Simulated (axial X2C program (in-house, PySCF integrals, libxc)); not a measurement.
**Density and ELF of TsN**

Computed with an in-house relativistic program for diatomic molecules. Two-component (2c) means X2C with spin–orbit coupling and atomic mean-field two-electron Coulomb and Gaunt terms. Basis: Ts dyall-cv3z [14s16p11d8f1g], N dyall-av3z [7s7p3d2f] (cores contracted in-house); Gaussian nuclei, density fitting, unrestricted open shells. Masses: Ts 294 u (mass number), N 14.003 u.

PBE0, with spin–orbit coupling, state Ω = 1 (⟨Sz⟩ = 1.06, ⟨Lz⟩ = -0.06 at PBE0); Ts at z = 0, N at z = 2.358 Å.

The maps cover the half plane through the axis: z from -2.4 to 4.5 Å along the bond, ρ from 0.15 to 2.25 Å away from it (steps of 0.3 Å, the bottom row nearest the axis).

log10 of the density in e/bohr³:

digits 0 to 9 span -4.89 to 2.08 evenly
```
112222333332222211111000
112233333333322222211100
122333444443333333222110
123334445444433343332211
223344555554444444433221
223445566655445555543321
223455677765555666544322
233456789876556676554322
```

Electron localisation function (collinear form, no current term, damped to 0 at low density):

digits 0 to 9 span 0.00 to 1.00 evenly
```
000123444432000000000000
000234555542100000000000
001234555543100111110000
001234555543111344431000
001234555543224677653200
001245555543247888875310
001245554554258878886420
001345554554268175987420
```

Axial spin density in 10⁻³ e/bohr³:

digits 0 to 9 span -3.76 to 3.76 evenly, values beyond are clipped
```
555555555555445555555554
455555565554445555555554
445555677654455666555554
444556788754457999765555
444445789853379999975554
444323455641399999996554
443200489450199999996554
443101635360099999985544
```

The state is a single determinant with fixed occupations, the lowest that a limited PBE0 search found. Density functionals use the spin component along the axis (collinear). With several unpaired electrons one determinant need not be a pure state. Open-shell Ω = 0 determinants with evenly filled partner blocks cannot be reached by this program, so the Ω shown need not be the lowest component. This is the Ω = 1 component of a π² triplet; the 0⁺ component is not one determinant and can lie lowest. The determinant is spin-polarised beyond a pure state at some levels (its spin-free form has ⟨S²⟩ too high), which makes Re and μ there less reliable.

Cost: the run behind this (2 atoms in its input) took 29 s on one thread of Arm Neoverse N1. The host was shared, so the time is rough.
